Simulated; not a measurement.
All-electron atom: the hafnium ion Hf4+ in [Kr] 4d10 4f14 5s2 5p5 5f1 (not the ground configuration). All-electron calculation, Dirac Kohn-Sham, PBE, spin-unpolarised, spherical densities, point nucleus; open shells fill j = l - 1/2 first. Program: a radial shooting solver on a logarithmic mesh with Libxc functionals.

X-ray form factor f0, the Fourier transform of the density (f0(0) = 68):

| sin(theta)/lambda (1/angstrom) | f0 (electrons) |
|---|---|
| 0.05 | 67.312 |
| 0.1 | 65.514 |
| 0.15 | 63.074 |
| 0.2 | 60.269 |
| 0.25 | 57.224 |
| 0.3 | 54.057 |
| 0.4 | 47.838 |
| 0.5 | 42.273 |
| 0.6 | 37.507 |
| 0.8 | 29.975 |
| 1 | 24.488 |
| 1.25 | 19.875 |
| 1.5 | 17.008 |
| 2 | 13.471 |

Cost: the run behind this took 0.27 s (wall time) on one thread (processor not recorded).
